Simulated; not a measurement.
Coupled-cluster diagnostics for Cu(NCMe)(NH2) (C2H5CuN2).

Geometry of the singlet (r2SCAN-D4/def2-SVP):

```xyz
10

C     1.143   -0.472   -0.120
C     2.480   -0.963   -0.370
Cu   -1.597    0.567    0.330
N     0.063   -0.071    0.072
N    -3.268    1.158    0.670
H     2.802   -1.644    0.434
H     3.190   -0.123   -0.422
H     2.514   -1.509   -1.326
H    -3.357    2.173    0.752
H    -3.971    0.884   -0.020
```

Correlated methods freeze 13 core orbitals.

Question: Estimate the CCSD(T) correlation energy, the shares of MP2 and (T), T1 and the reference's ⟨S²⟩ for: charge 0, singlet, own geometry in def2-SVP; and the rough time on 2 threads of Arm Neoverse V1 on a shared host.

Answer: 
| state | basis | correlation (eV) | MP2 share (%) | (T) share (%) | T1 | ⟨S²⟩ (pure) | wall time |
| --- | --- | --- | --- | --- | --- | --- | --- |
| charge 0, singlet, own geometry | def2-SVP | -26.480 | 97.7 | 4.1 | 0.024 | 0.00 (0.00) | 16 s |
Customary marks for T1 are 0.02 (closed shells), 0.045 (open shells) and about 0.05 (3d metals). T1 exceeds 0.02 in 1 of 1 rows and 0.045 in 0; the higher it lies, the less the single-reference result can be trusted.
